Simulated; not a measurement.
The numbers below are computed, except where a source is named.
All-electron atom: Zr+ in [Kr] 4d2 5s1.

Level of theory: scalar-relativistic Kohn-Sham, TASK exchange with Perdew-Wang LDA correlation, spin-unpolarised, spherical densities, finite nucleus; meta-GGA in the generalised Kohn-Sham scheme; Fermi nuclear charge, rms radius 4.2694 fm (a radial shooting solver on a logarithmic mesh with Libxc functionals).

Energy parts (eV):
total: -97901.150
kinetic: 100641.238
electron-nucleus: -235477.856
Hartree: 40013.510
exchange-correlation: -3078.041

Orbitals (lengths in bohr, moments of r in powers of bohr; <r^-3> diverges for s and p1/2; r(max) is where P^2 peaks):
| orbital | occ. | eigenvalue (eV) | <r^-3> | <r^4> | <r> | r(max) |
|---|---|---|---|---|---|---|
| 1s | 2 | -17874.90 | - | 8.929e-06 | 0.03711 | 0.02415 |
| 2s | 2 | -2498.064 | - | 0.001687 | 0.1628 | 0.1370 |
| 2p | 6 | -2227.437 | 2152 | 0.001211 | 0.1419 | 0.1095 |
| 3s | 2 | -421.2454 | - | 0.09115 | 0.4588 | 0.4085 |
| 3p | 6 | -332.2771 | 349.0 | 0.1025 | 0.4621 | 0.4024 |
| 3d | 10 | -185.6163 | 45.11 | 0.1224 | 0.4523 | 0.3478 |
| 4s | 2 | -64.0494 | - | 4.452 | 1.224 | 1.083 |
| 4p | 6 | -41.0011 | 45.47 | 7.612 | 1.373 | 1.183 |
| 5s | 1 | -9.5845 | - | 289.0 | 3.506 | 3.138 |
| 4d | 2 | -9.4350 | 2.874 | 60.77 | 2.095 | 1.540 |

The highest occupied level is 4d at -9.435 eV. Summed over all electrons, <r^2> = 45.70 bohr^2, which gives a Langevin (diamagnetic) susceptibility term of -36.2 x 10^-6 cm^3/mol. The density falls to 0.001 e/bohr^3 at r = 4.53 bohr. The electron density at the nucleus is 7.615e+04 e/bohr^3 (large components only). For comparison, the ionisation energy in NIST's Atomic Spectra Database is 13.130 eV (measured). In exact Kohn-Sham theory the highest level is minus the ionisation energy, but local and semilocal functionals leave it too shallow, through self-interaction and a potential that decays too fast; potentials with the right tail come closer.

Beside tabulated values, note that spin-unpolarised runs miss the spin-polarisation part of the exchange energy of open shells.

Empty levels of this run are not shown, since the potential may be unsettled where no density lies.

Timing: the run behind this took 0.14 s on one thread (processor not recorded).
